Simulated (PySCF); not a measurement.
Isomers of C8H12, mass 108.094 u with the commonest isotopes. Theory: PySCF 2.14.0, PBE0-D3(BJ)/def2-SVP geometry optimisation, gas phase. One conformer each, none proved a minimum here; rigid rotors.

Task: Order these by rotational constant B, largest first.
A. `[CH:1]1=[CH:2]\[CH2:3][CH2:4]/[CH:5]=[CH:6]\[CH2:7][CH2:8]/1` with C1–C2–C3–C4 -71°, C2–C3–C4–C5 98°, C3–C4–C5–C6 -71°, C5–C6–C7–C8 71°
B. `[C:1]1=[CH:2][CH2:3][CH2:4][CH2:5][CH2:6][CH2:7][CH:8]=1` with C1–C2–C3–C4 -13°, C2–C3–C4–C5 -61°, C3–C4–C5–C6 113°, C4–C5–C6–C7 -79°
C. `[CH3:1][C:2]#[C:3][CH2:4][CH:5]1[CH2:6][CH2:7][CH2:8]1` with C3–C4–C5–C6 66°, C4–C5–C6–C7 141°, C5–C6–C7–C8 -19°, C6–C7–C8–C5 19°, C4–C5–C8–C7 -142°
D. `[CH2:1]=[C:2]([CH3:3])/[CH:4]=[CH:5]\[C:6](=[CH2:7])[CH3:8]` with C1–C2–C4–C5 -138°, C4–C5–C6–C7 -140°
E. `CC1=C[C@@H]2CC[C@H]1C2`

Result: A (2340 MHz), B (2092 MHz), E (1975 MHz), D (1261 MHz), C (862.4 MHz).

Task: Order these by out-of-plane moment Σ m c² = (Ia + Ib − Ic)/2, largest first.
A. `[CH:1]1=[CH:2]\[CH2:3][CH2:4]/[CH:5]=[CH:6]\[CH2:7][CH2:8]/1` with C1–C2–C3–C4 -71°, C2–C3–C4–C5 98°, C3–C4–C5–C6 -71°, C5–C6–C7–C8 71°
B. `[CH3:1][C:2]#[C:3][CH2:4][CH:5]1[CH2:6][CH2:7][CH2:8]1` with C3–C4–C5–C6 66°, C4–C5–C6–C7 141°, C5–C6–C7–C8 -19°, C6–C7–C8–C5 19°, C4–C5–C8–C7 -142°
C. `[C:1]1=[CH:2][CH2:3][CH2:4][CH2:5][CH2:6][CH2:7][CH:8]=1` with C1–C2–C3–C4 -13°, C2–C3–C4–C5 -61°, C3–C4–C5–C6 113°, C4–C5–C6–C7 -79°
D. `C1=C(C)[C@H]2CC[C@@H]1C2`
E. `[CH2:1]=[C:2]([CH3:3])/[CH:4]=[CH:5]\[C:6](=[CH2:7])[CH3:8]` with C1–C2–C4–C5 -138°, C4–C5–C6–C7 -140°

Result: D (59.82 u·Å²), E (59.42 u·Å²), C (23.67 u·Å²), A (20.00 u·Å²), B (14.34 u·Å²).

Task: Order these by rotational constant C, smallest first.
A. `[C:1]1=[CH:2][CH2:3][CH2:4][CH2:5][CH2:6][CH2:7][CH:8]=1` with C1–C2–C3–C4 -13°, C2–C3–C4–C5 -61°, C3–C4–C5–C6 113°, C4–C5–C6–C7 -79°
B. `CC1=C[C@@H]2CC[C@H]1C2`
C. `[CH2:1]=[C:2]([CH3:3])/[CH:4]=[CH:5]\[C:6](=[CH2:7])[CH3:8]` with C1–C2–C4–C5 -138°, C4–C5–C6–C7 -140°
D. `[CH3:1][C:2]#[C:3][CH2:4][CH:5]1[CH2:6][CH2:7][CH2:8]1` with C3–C4–C5–C6 66°, C4–C5–C6–C7 141°, C5–C6–C7–C8 -19°, C6–C7–C8–C5 19°, C4–C5–C8–C7 -142°
E. `[CH:1]1=[CH:2]\[CH2:3][CH2:4]/[CH:5]=[CH:6]\[CH2:7][CH2:8]/1` with C1–C2–C3–C4 -71°, C2–C3–C4–C5 98°, C3–C4–C5–C6 -71°, C5–C6–C7–C8 71°

Result: D (784.7 MHz), C (1192 MHz), E (1350 MHz), A (1377 MHz), B (1816 MHz).

| SMILES | point group | Ia (u·Å²) | Ib (u·Å²) | Ic (u·Å²) | κ | μa (D) | μb (D) | μc (D) |
| --- | --- | --- | --- | --- | --- | --- | --- | --- |
| CC#CCC1CCC1 | C1 | 86.73 | 586.02 | 644.06 | -0.97 | 0.08 | 0.16 | 0.09 |
| C1=C\CC/C=C\CC/1 | C2h | 198.56 | 215.93 | 374.49 | 0.66 | 0.00 | 0.00 | 0.00 |
| C=C(C)/C=C\C(=C)C | – | 142.08 | 400.74 | 423.98 | -0.94 | 0.00 | 0.16 | 0.01 |
| CC1=C[C@@H]2CC[C@H]1C2 | C1 | 141.98 | 255.90 | 278.24 | -0.82 | 0.13 | 0.35 | 0.09 |
| C1=CCCCCCC=1 | C1 | 172.71 | 241.57 | 366.94 | -0.08 | 0.07 | 0.88 | 0.04 |

Time and hardware: 5 timed runs behind this (PBE0-D3(BJ)/def2-SVP geometry optimisation; inputs of 20 atoms) took 85 s to 3.2 min of wall time each (median 2.8 min), on one thread of Arm Neoverse N1 or Arm Neoverse V1 (where recorded). Some hosts were shared with other jobs.
